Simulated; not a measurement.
The numbers below are computed, except where a source is named.
The nuclear charge of the lawrencium ion Lr+ is varied continuously with 102 electrons held in [Rn] 5f14 7s2. Code: a radial shooting solver on a logarithmic mesh with Libxc functionals. Model: scalar-relativistic Kohn-Sham, PBE, spin-polarised, spherical densities, point nucleus. By the Hellmann-Feynman theorem dE/dZ = E(electron-nucleus)/Z, the electronic potential at the nucleus. The scalar-relativistic energy here is not variational (the density holds large components alone), so the two differ by a part that grows with Z.

Z      E (hartree)  E(electron-nucleus)/Z (hartree)  HOMO  e(HOMO) (eV)  <r> HOMO (bohr)
102    -36592.4932                         -931.179    7s        -4.128            3.762
102.5  -37068.5014                         -939.871    7s        -7.578            3.422
103    -37549.0725                         -948.637    7s       -11.472            3.174
103.5  -38034.2503                         -957.483    7s       -15.745            2.981
104    -38524.0821                         -966.415    7s       -20.356            2.823

The central difference of E at Z = 103 is -965.749 hartree, to compare with the third column; the second derivative is -18.4 hartree.

Cost: 5 timed runs behind this took 0.5 to 0.54 s of wall time each (median 0.52 s), on one thread (processor not recorded).
